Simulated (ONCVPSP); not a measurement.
# Ta: ONCV pseudisation with PBE, fully relativistic reference atom.

The input file (ONCVPSP 4.0.1):

```
# ATOM AND REFERENCE CONFIGURATION
# atsym  z   nc   nv     iexc    psfile
  Ta 73.00   10    4        4      upf
#
#   n    l    f
    1    0    2.00
    2    0    2.00
    2    1    6.00
    3    0    2.00
    3    1    6.00
    3    2   10.00
    4    0    2.00
    4    1    6.00
    4    2   10.00
    4    3   14.00
    5    0    2.00
    5    1    6.00
    5    2    3.00
    6    0    2.00
#
# PSEUDOPOTENTIAL AND OPTIMIZATION
# lmax
    3
#
#   l,   rc,      ep,       ncon, nbas, qcut
    0    2.10    0.00    4    7    5.90
    1    2.05    0.00    4    7    6.20
    2    2.30    0.00    3    8    7.40
    3    2.05    0.22    3    6    5.70
#
# LOCAL POTENTIAL
# lloc, lpopt,  rc(5),   dvloc0
    3    5    2.05    0.00
#
# VANDERBILT-KLEINMAN-BYLANDER PROJECTORs
# l, nproj, debl
    0    2    1.50
    1    2    2.80
    2    1    0.90
    3    0    0.80
#
# MODEL CORE CHARGE
# icmod, fcfact, rcfact
    3    3.75    1.50
#
# LOG DERIVATIVE ANALYSIS
# epsh1, epsh2, depsh
   -4.00    5.00    0.02
#
# OUTPUT GRID
# rlmax, drl
    6.00    0.01
#
# TEST CONFIGURATIONS
# ncnf
    4
# nvcnf
#   n    l    f
    4
    5    0    2.00
    5    1    6.00
    5    2    3.00
    6    0    1.00
#
    4
    5    0    2.00
    5    1    6.00
    5    2    3.00
    6    0    0.00
#
    4
    5    0    2.00
    5    1    6.00
    5    2    2.00
    6    0    0.00
#
    4
    5    0    2.00
    5    1    6.00
    5    2    3.00
    6    0    1.50
#
```

Command:

```bash
oncvpspr.x < Ta.dat > Ta.out
```

Output (shortened: citation, most of the input echo, consistency checks and plot data are left out):

```
ONCVPSP  (Optimized Norm-Conservinng Vanderbilt PSeudopotential)
relativistic version 4.0.1

#   n    l    f        energy (Ha)
    1    0    2.00    -2.4724758D+03
    2    0    2.00    -4.2450630D+02
    2    1    6.00    -3.5896746D+02    -4.0565083D+02
    3    0    2.00    -9.7240755D+01
    3    1    6.00    -7.8821428D+01    -8.8871737D+01
    3    2   10.00    -6.2523633D+01    -6.4712374D+01
    4    0    2.00    -1.9825098D+01
    4    1    6.00    -1.4062643D+01    -1.6376519D+01
    4    2   10.00    -7.9769103D+00    -8.4019110D+00
    4    3   14.00    -8.7301315D-01    -9.4583964D-01
    5    0    2.00    -2.6766226D+00
    5    1    6.00    -1.3574616D+00    -1.6789822D+00
    5    2    3.00    -1.2375282D-01    -1.4521958D-01
    6    0    2.00    -2.0013872D-01

Reference configufation results
  iterations    29
  all-electron total energy (Ha)   -1.56258956D+04

Begin loop to  construct optimized pseudo wave functions
and semi-local pseudopoentials for all angular momenta

Calculating optimized projector #   1

 for l=   0

    Fraction of norm inside rc  0.986610
    Optimizing pswf for qcut=   5.90 a_B^-1,  ecut=  17.40 Ha
    Residual kinetic energy error=  1.33D-06 Ha

    Energy error per electron        Cutoff
         Ha          eV             Ha
         0.01000     0.27211        4.50
         0.00100     0.02721        9.91
         0.00010     0.00272       13.24
         0.00001     0.00027       15.64

Calculating optimized projector #   2

 for l=   0

    Fraction of norm inside rc  0.126806
    Optimizing pswf for qcut=   5.90 a_B^-1,  ecut=  17.40 Ha
    Residual kinetic energy error=  9.95D-06 Ha

    Energy error per electron        Cutoff
         Ha          eV             Ha
         0.01000     0.27211        3.92
         0.00100     0.02721       10.78
         0.00010     0.00272       14.49
         0.00001     0.00027       17.59

   Wellstate for l =  1  n =  7 kap= -2
     eigenvalue =   1.4425
     asymptotic potential =   1.9425
     half-point radius =  3.9709

Calculating optimized projector #   1

 for l=   1

    Fraction of norm inside rc  0.924620
    Optimizing pswf for qcut=   6.21 a_B^-1,  ecut=  19.25 Ha
    Residual kinetic energy error=  6.59D-07 Ha

    Energy error per electron        Cutoff
         Ha          eV             Ha
         0.01000     0.27211        7.99
         0.00100     0.02721       10.30
         0.00010     0.00272       12.04
         0.00001     0.00027       13.74

Calculating optimized projector #   2

 for l=   1

    Fraction of norm inside rc  0.142443
    Optimizing pswf for qcut=   6.21 a_B^-1,  ecut=  19.25 Ha
    Residual kinetic energy error=  2.99D-05 Ha

    Energy error per electron        Cutoff
         Ha          eV             Ha
         0.01000     0.27211        7.43
         0.00100     0.02721        9.74
         0.00010     0.00272       16.42
         0.00001     0.00027       30.55

   Wellstate for l =  1  n =  7 kap=  1
     eigenvalue =   1.1210

Calculating optimized projector #   1

 for l=   1

    Fraction of norm inside rc  0.956075
    Optimizing pswf for qcut=   6.21 a_B^-1,  ecut=  19.25 Ha
    Residual kinetic energy error=  3.87D-07 Ha

    Energy error per electron        Cutoff
         Ha          eV             Ha
         0.01000     0.27211        9.79
         0.00100     0.02721       12.58
         0.00010     0.00272       15.03
         0.00001     0.00027       16.84

Calculating optimized projector #   2

 for l=   1

    Fraction of norm inside rc  0.168418
    Optimizing pswf for qcut=   6.21 a_B^-1,  ecut=  19.25 Ha
    Residual kinetic energy error=  1.57D-05 Ha

    Energy error per electron        Cutoff
         Ha          eV             Ha
         0.01000     0.27211        8.85
         0.00100     0.02721       11.44
         0.00010     0.00272       13.68
         0.00001     0.00027       25.31

Calculating optimized projector #   1

 for l=   2

    Fraction of norm inside rc  0.595528
    Optimizing pswf for qcut=   7.41 a_B^-1,  ecut=  27.43 Ha
    Residual kinetic energy error=  6.05D-10 Ha

    Energy error per electron        Cutoff
         Ha          eV             Ha
         0.01000     0.27211        9.58
         0.00100     0.02721       13.20
         0.00010     0.00272       16.30
         0.00001     0.00027       19.13

Calculating optimized projector #   1

 for l=   2

    Fraction of norm inside rc  0.635352
    Optimizing pswf for qcut=   7.41 a_B^-1,  ecut=  27.43 Ha
    Residual kinetic energy error=  7.53D-10 Ha

    Energy error per electron        Cutoff
         Ha          eV             Ha
         0.01000     0.27211       10.21
         0.00100     0.02721       13.79
         0.00010     0.00272       16.95
         0.00001     0.00027       19.72

   Wellstate for l =  3  n =  5 kap= -4
     eigenvalue =   0.2200
     asymptotic potential =   0.7200
     half-point radius = 11.2936

Calculating optimized projector #   1

 for l=   3

    Fraction of norm inside rc  0.003249
    Optimizing pswf for qcut=   5.70 a_B^-1,  ecut=  16.22 Ha
    Residual kinetic energy error=  6.74D-06 Ha

    Energy error per electron        Cutoff
         Ha          eV             Ha
         0.01000     0.27211        0.97
         0.00100     0.02721        4.23
         0.00010     0.00272       11.13
         0.00001     0.00027       15.66

   Wellstate for l =  3  n =  5 kap=  3
     eigenvalue =   0.2200

Calculating optimized projector #   1

 for l=   3

    Fraction of norm inside rc  0.003281
    Optimizing pswf for qcut=   5.70 a_B^-1,  ecut=  16.22 Ha
    Residual kinetic energy error=  5.10D-06 Ha

    Energy error per electron        Cutoff
         Ha          eV             Ha
         0.01000     0.27211        0.97
         0.00100     0.02721        3.92
         0.00010     0.00272       10.63
         0.00001     0.00027       14.91

Construct Vanderbilt / Kleinmman-Bylander projectors

B matrix Hermiticity error, ll=  0  kap= -1
   1   2    3.0198D-04

  Orthonormal projector coefficients -3.4172E+00  3.0330E+00

B matrix Hermiticity error, ll=  1  kap= -2
   1   2   -3.4852D-04

  Orthonormal projector coefficients  2.1222E+00 -2.0996E+00

B matrix Hermiticity error, ll=  1  kap=  1
   1   2   -4.1955D-04

  Orthonormal projector coefficients -1.9716E+00  1.5670E+00

 Orthonormal scalar projector coefficients, l =  1
 -2.0538E+00  1.9273E+00  7.6834E-03 -9.2970E-04

 Orthonormal spin-orbit projector coefficients, l =  1
  4.5982E-01 -1.7871E-01  3.8992E-02 -3.5296E-02

 Orthonormal scalar projector coefficients, l =  2
  2.9574E+00  1.3816E-03

 Orthonormal spin-orbit projector coefficients, l =  2
  5.4344E-02 -5.0124E-02

 Orthonormal scalar projector coefficients, l =  3

 Orthonormal spin-orbit projector coefficients, l =  3

Model core correction analysis
  based on d2Exc/dn_idn_j

d2excae - all-electron derivatives

   -2.373769D-02   -2.018604D-02   -7.626570D-03   -1.383572D-03
   -2.018608D-02   -1.976735D-02   -1.035967D-02   -2.206283D-03
   -7.626580D-03   -1.035966D-02   -1.394152D-02   -1.168206D-02
   -1.383527D-03   -2.206114D-03   -1.168082D-02   -2.047922D-02

d2excps - pseudofunction derivatives with no core correction

   -5.194237D-02   -3.485795D-02   -1.122059D-02   -3.515963D-03
   -3.485866D-02   -3.248925D-02   -1.544862D-02   -3.359636D-03
   -1.122068D-02   -1.544867D-02   -1.909135D-02   -1.449785D-02
   -3.517112D-03   -3.359220D-03   -1.449547D-02   -2.482527D-02

rms 2nd derivative error    9.806086E-03

rmatch, rhocmatch    0.9950    8.2425

Teter function model core charge with specified parameters

d2excps - pseudofunction derivatives with core correction

   -2.867449D-02   -2.249215D-02   -8.667741D-03   -1.996108D-03
   -2.249211D-02   -2.320120D-02   -1.291828D-02   -2.788410D-03
   -8.667639D-03   -1.291824D-02   -1.789108D-02   -1.431028D-02
   -1.995980D-03   -2.788016D-03   -1.430780D-02   -2.456658D-02

rms 2nd derivative error    2.617272E-03

Pseudoatom total energy  -59.401701

Diagnostic tests using Vanderbilt-Kleinman-Bylander pseudopotentials
  relativistic with J = L +/- 1/2 projectors

   l  kap   rcore       rmatch      e in        delta e    norm test   slope test

   0  -1   2.1017566   2.1655705  -2.6766226  -0.0000010   1.0011413   1.0011207
   0  -1   2.1017566   2.1655705  -0.2001387   0.0000015   1.0001457   1.0001355

   1  -2   2.0520621   2.1143672  -1.3574616   0.0000192   1.0004312   1.0004452
   1   1   2.0520621   2.1143672  -1.6789822   0.0000134   1.0005805   1.0005794
   1  -2   2.0520621   2.1143672   1.4425384   0.0001327   0.9998590   0.9998590
   1   1   2.0520621   2.1143672   1.3780470   0.0001231   0.9998079   0.9998079

   2  -3   2.3128641   2.3830877  -0.1237528  -0.0000020   0.9999991   1.0000069
   2   2   2.3128641   2.3830877  -0.1452196   0.0000006   1.0000016   0.9999881

   3  -4   2.0520621   2.1143672   0.2200000  -0.0078139   0.9963898   0.9963898
   3   3   2.0520621   2.1143672   0.2199286   0.0104254   1.0046197   1.0046197

Diagnostic tests using Vanderbilt-Kleinman-Bylander pseudopotentials
  relativistic with scalar and spin-orbit non-local projectors

   l  kap   rcore       rmatch      e in        delta e    norm test   slope test

   0  -1   2.1017566   2.1655705  -2.6766226  -0.0000010   1.0011413   1.0011207
   0  -1   2.1017566   2.1655705  -0.2001387   0.0000015   1.0001457   1.0001355

   1  -2   2.0520621   2.1143672  -1.3574616   0.0003222   1.0004089   1.0005872
   1   1   2.0520621   2.1143672  -1.6789822   0.0002821   1.0006035   1.0007120
   1  -2   2.0520621   2.1143672   1.4425384   0.0001681   0.9998187   0.9998187
   1   1   2.0520621   2.1143672   1.3780470   0.0002232   0.9997529   0.9997529

   2  -3   2.3128641   2.3830877  -0.1237528  -0.0004540   0.9999840   0.9971588
   2   2   2.3128641   2.3830877  -0.1452196  -0.0004881   1.0000718   0.9975708

   3  -4   2.0520621   2.1143672   0.2200000  -0.0078139   0.9963898   0.9963898
   3   3   2.0520621   2.1143672   0.2199286   0.0104254   1.0046197   1.0046197

Ghost test for J = L + 1/2

 Testing for bound ghosts
   n   l    E NL Schr. Eq   E Basis Diag.   E Cutoff

   1   0       -2.676624       -2.676607     43.39
       0                       -0.830938     43.39  WARNING - GHOST(-)
   2   0       -0.200137       -0.185149     43.39

   2   1       -1.357442       -1.357468     53.35

   3   2       -0.123755       -0.121449     48.23

 Testing for highly-localized positive-energy ghosts
       l    <radius>/rc     E Basis Diag.   E Cutoff

Ghost test for J = L - 1/2

 Testing for bound ghosts
   n   l    E NL Schr. Eq   E Basis Diag.   E Cutoff

   1   0       -2.676624       -2.676607     43.39
       0                       -0.830938     43.39  WARNING - GHOST(-)
   2   0       -0.200137       -0.185149     43.39

   2   1       -1.678969       -1.678987     53.35

   3   2       -0.145219       -0.143558     48.23

 Testing for highly-localized positive-energy ghosts
       l    <radius>/rc     E Basis Diag.   E Cutoff

Test configuration 0

   n   l kap    f        eae           eps        diff
   1   0  -1  2.0000-2472.47578753
   2   0  -1  2.0000 -424.50630433
   2   1  -2  4.0000 -358.96746263
   2   1   1  2.0000 -405.65082697
   3   0  -1  2.0000  -97.24075466
   3   1  -2  4.0000  -78.82142750
   3   1   1  2.0000  -88.87173673
   3   2  -3  6.0000  -62.52363264
   3   2   2  4.0000  -64.71237436
   4   0  -1  2.0000  -19.82509818
   4   1  -2  4.0000  -14.06264289
   4   1   1  2.0000  -16.37651928
   4   2  -3  6.0000   -7.97691030
   4   2   2  4.0000   -8.40191096
   4   3  -4  8.0000   -0.87301315
   4   3   3  6.0000   -0.94583964
   5   0  -1  2.0000   -2.67662256   -2.67662360   -1.04E-06
   5   1  -2  4.0000   -1.35746156   -1.35744234    1.92E-05
   5   1   1  2.0000   -1.67898225   -1.67896889    1.34E-05
   5   2  -3  1.8000   -0.12375282   -0.12375482   -2.00E-06
   5   2   2  1.2000   -0.14521958   -0.14521901    5.68E-07
   6   0  -1  2.0000   -0.20013872   -0.20013723    1.48E-06

    Total energies and differences
      AE_ref= -1.56258956E+04  AE_tst= -1.56258956E+04  dif=  0.00E+00
      PS_ref= -5.94017007E+01  PS_tst= -5.94017007E+01  dif= -6.47E-13
      PSP excitation error=  6.47E-13

Test configuration 1

   n   l kap    f        eae           eps        diff
   1   0  -1  2.0000-2472.74249444
   2   0  -1  2.0000 -424.77094857
   2   1  -2  4.0000 -359.23213905
   2   1   1  2.0000 -405.91564090
   3   0  -1  2.0000  -97.50543379
   3   1  -2  4.0000  -79.08610922
   3   1   1  2.0000  -89.13642302
   3   2  -3  6.0000  -62.78820568
   3   2   2  4.0000  -64.97694204
   4   0  -1  2.0000  -20.08982065
   4   1  -2  4.0000  -14.32731156
   4   1   1  2.0000  -16.64122298
   4   2  -3  6.0000   -8.24145360
   4   2   2  4.0000   -8.66647511
   4   3  -4  8.0000   -1.13745071
   4   3   3  6.0000   -1.21028104
   5   0  -1  2.0000   -2.94109666   -2.94433139   -3.23E-03
   5   1  -2  4.0000   -1.62272747   -1.62417018   -1.44E-03
   5   1   1  2.0000   -1.94395535   -1.94580128   -1.85E-03
   5   2  -3  1.8000   -0.37607672   -0.37655377   -4.77E-04
   5   2   2  1.2000   -0.39956163   -0.40008755   -5.26E-04
   6   0  -1  1.0000   -0.42699195   -0.42730376   -3.12E-04

    Total energies and differences
      AE_ref= -1.56258956E+04  AE_tst= -1.56255843E+04  dif=  3.11E-01
      PS_ref= -5.94017007E+01  PS_tst= -5.90902029E+01  dif=  3.11E-01
      PSP excitation error= -1.57E-04

Test configuration 2

   n   l kap    f        eae           eps        diff
   1   0  -1  2.0000-2473.05302545
   2   0  -1  2.0000 -425.07869424
   2   1  -2  4.0000 -359.53993809
   2   1   1  2.0000 -406.22363903
   3   0  -1  2.0000  -97.81279430
   3   1  -2  4.0000  -79.39346974
   3   1   1  2.0000  -89.44381489
   3   2  -3  6.0000  -63.09548357
   3   2   2  4.0000  -65.28422450
   4   0  -1  2.0000  -20.39724783
   4   1  -2  4.0000  -14.63470726
   4   1   1  2.0000  -16.94863456
   4   2  -3  6.0000   -8.54871382
   4   2   2  4.0000   -8.97375381
   4   3  -4  8.0000   -1.44441393
   4   3   3  6.0000   -1.51726637
   5   0  -1  2.0000   -3.24759071   -3.25396089   -6.37E-03
   5   1  -2  4.0000   -1.92845067   -1.93113143   -2.68E-03
   5   1   1  2.0000   -2.25020058   -2.25369559   -3.50E-03
   5   2  -3  1.8000   -0.66244581   -0.66309819   -6.52E-04
   5   2   2  1.2000   -0.68817627   -0.68893458   -7.58E-04
   6   0  -1  0.0000   -0.67714867   -0.67714867    0.00E+00

    Total energies and differences
      AE_ref= -1.56258956E+04  AE_tst= -1.56250340E+04  dif=  8.62E-01
      PS_ref= -5.94017007E+01  PS_tst= -5.85396570E+01  dif=  8.62E-01
      PSP excitation error= -4.35E-04

Test configuration 3

psatom_r: WARNING lschvkbb convergence error n,l,kap,iter=   3   2   2

)
ea(ii),et,emin,emax -8.172688E-01 -8.378882E-01 -8.378882E-01 -8.378868E-01

psatom_r: WARNING lschvkbb convergence error n,l,kap,iter=   2   0  -1

+
ea(ii),et,emin,emax -7.196912E-01 -7.916603E-01 -7.916603E-01 -7.916603E-01
run_config_r: WARNING for fully non-local PS atom,
 WARNING no output for configuration 4

Test configuration 4

   n   l kap    f        eae           eps        diff
   1   0  -1  2.0000-2472.60307494
   2   0  -1  2.0000 -424.63264515
   2   1  -2  4.0000 -359.09381711
   2   1   1  2.0000 -405.77724309
   3   0  -1  2.0000  -97.36715896
   3   1  -2  4.0000  -78.94783338
   3   1   1  2.0000  -88.99814192
   3   2  -3  6.0000  -62.64998160
   3   2   2  4.0000  -64.83871956
   4   0  -1  2.0000  -19.95152277
   4   1  -2  4.0000  -14.18903861
   4   1   1  2.0000  -16.50293425
   4   2  -3  6.0000   -8.10324514
   4   2   2  4.0000   -8.52825631
   4   3  -4  8.0000   -0.99931636
   4   3   3  6.0000   -1.07214278
   5   0  -1  2.0000   -2.80299832   -2.80449955   -1.50E-03
   5   1  -2  4.0000   -1.48438976   -1.48503380   -6.44E-04
   5   1   1  2.0000   -1.80568059   -1.80651835   -8.38E-04
   5   2  -3  1.8000   -0.24509568   -0.24530551   -2.10E-04
   5   2   2  1.2000   -0.26754027   -0.26777111   -2.31E-04
   6   0  -1  1.5000   -0.31023504   -0.31039265   -1.58E-04

    Total energies and differences
      AE_ref= -1.56258956E+04  AE_tst= -1.56257684E+04  dif=  1.27E-01
      PS_ref= -5.94017007E+01  PS_tst= -5.92743797E+01  dif=  1.27E-01
      PSP excitation error= -3.68E-05
```

Note: ghosts flagged at negative energy: s at -22.6 eV; no localised positive-energy state flagged. A true bound ghost makes a file unfit for plane-wave use.

The run took about 5.9 s on one core of a shared server CPU.
